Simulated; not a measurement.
The gradient vanishes at this geometry of [SeF3]+ (point group C3v).

```xyz
4

Se    -0.1005     0.2207     0.5635
F     -1.1409    -0.8829    -0.0803
F     -0.0566     1.2501    -0.7222
F      1.2980    -0.5879     0.2392
```
Charge +1, spin multiplicity 1.

A frequency calculation with frozen-core MP2/def2-TZVP, restricted as run follows. What does it show?

Minimum. Vibrational wavenumbers (cm⁻¹): 297, 297, 375, 831, 831, 845.
